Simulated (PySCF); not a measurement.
CH7BO2Si (SMILES OB(O)C[SiH3]), singlet, at a GFN2-xTB geometry; CASSCF(8,7)/STO-3G run with PySCF.

A correct input:

PySCF was given this input:
```python
from pyscf import gto, scf, mcscf
import numpy

mol = gto.Mole()
mol.atom = '''
    Si    1.63814436    0.79192738    0.10534866
    C     0.00173117    0.53098151   -0.82930121
    B    -0.95554089   -0.47346181   -0.04296737
    O    -0.89302624   -1.81608902   -0.21239143
    O    -1.85281255   -0.05020121    0.87938840
    H     2.47594363    1.71773969   -0.66450303
    H     1.37667622    1.36602445    1.42851024
    H     2.34281257   -0.48539901    0.25117412
    H     0.23339421    0.15538768   -1.82708742
    H    -0.47301703    1.50324838   -0.96922015
    H    -0.25610341   -2.12647218   -0.85287114
    H    -1.89969942    0.89422930    1.01378428
'''
mol.basis = 'sto-3g'
mol.verbose = 3
mol.build()

mf = scf.RHF(mol)
mf.kernel()
mc = mcscf.CASSCF(mf, 7, 8)
mc.fix_spin_(ss=0.0)
mc.kernel()
occ = numpy.linalg.eigvalsh(mc.fcisolver.make_rdm1(mc.ci, mc.ncas, mc.nelecas))[::-1]
ss = mc.fcisolver.spin_square(mc.ci, mc.ncas, mc.nelecas)[0]
print('natural occupations', occ.round(4), ' <S^2>', round(ss, 4))
```

It converges to -499.30133 Eh.

Edit:
```diff
 mf.kernel()
-mc = mcscf.CASSCF(mf, 7, 8)
+mc = mcscf.CASSCF(mf, 8, 7)
 mc.fix_spin_(ss=0.0)
```

**Question.** What does the program do after this edit?

**Answer.** The numbers of orbitals and electrons are swapped; PySCF takes orbitals first. The run stops with an error: `AssertionError`.

Edit:
```diff
 mf.kernel()
-mc = mcscf.CASSCF(mf, 7, 8)
+mc = mcscf.CASSCF(mf, 37, 8)
 mc.fix_spin_(ss=0.0)
```

**Question.** What does the program do after this edit?

**Answer.** The active space reaches past the basis. The run stops with an error: `AssertionError`.

Edit:
```diff
 mc.fix_spin_(ss=0.0)
+mc.max_cycle_macro = 1
 mc.kernel()
```

**Question.** Predict the outcome of the edited job.

**Answer.** max_cycle_macro is too small. The run doesn't converge: `natural occupations [1.9996 1.9964 1.9922 1.9828 0.0178 0.0083 0.003 ]  <S^2> 0.0`.
